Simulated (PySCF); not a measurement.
Magnetic susceptibility: `ClB/C=C\[Se-]`, [C$_{2}$H$_{3}$BClSe]-, charge -1

Geometry:
```tsv
atom	x (Å)	y (Å)	z (Å)
Cl1	-2.800	0.949	0.610
B2	-1.951	-0.634	0.621
C3	-0.472	-0.845	0.651
C4	0.624	0.019	0.677
Se5	0.771	1.838	0.690
H6	-2.718	-1.583	0.600
H7	-0.178	-1.908	0.652
H8	1.601	-0.495	0.695
```

Total charge -1.

Computed with GIAO B3LYP/aug-pcSseg-1 magnetisability, rotational g tensor and spin-rotation constants, non-relativistic, gas phase (PySCF). Geometry: PBE0-D3(BJ)/def2-SVP.

The calculation is non-relativistic, which matters for the atoms heavier than Zn. For an ion the centre-of-mass motion in the field is neglected.

Task: What are the magnetisability and the molar susceptibility?

Result: Isotropic -1098 × 10⁻³⁰ J/T², or -66.1 × 10⁻⁶ cm³/mol; principal values -1287, -1056, -951 × 10⁻³⁰ J/T², anisotropy 298 × 10⁻³⁰ J/T² (root of half the summed squared differences of the principal values). The susceptibility is in cgs units.

Task: Split it along the inertial axes a, b, c into diamagnetic and paramagnetic parts about the centre of mass, with the quadrupole moment.

Result: 
```
axis  χ (10⁻⁶ cm³/mol)  diamagnetic (10⁻⁶ cm³/mol)  paramagnetic (10⁻⁶ cm³/mol)  summed x² of all electrons (Å²)  quadrupole Θ (D Å)
   a             -58.2                      -366.6                        308.4                            207.2              -18.05
   b             -62.6                      -929.2                        866.5                             74.6               +7.85
   c             -77.5                     -1195.5                       1118.0                             11.8              +10.21
```
Anisotropies 2χaa − χbb − χcc = +23.8 and 2χbb − χaa − χcc = +10.4 × 10⁻⁶ cm³/mol. Θ is traceless in Buckingham's convention.

Task: And the rotational g tensor?

Result: 
```tsv
axis	rotational constant (GHz)	g	nuclear part	electronic part
a	4.4816	-0.0915	0.5578	-0.6493
b	1.2567	-0.0320	0.4795	-0.5116
c	0.9815	-0.0188	0.4967	-0.5155
```
Asymmetric top; isotopes 11B, 12C, 35Cl, 1H, 80Se; no vibrational averaging.

A run of the PySCF calculation behind this (8 atoms in its input) took 38 s (wall time) on one thread of Arm Neoverse N1, with a peak memory of 0.83 GiB. The host was shared with other jobs, which can slow a run.
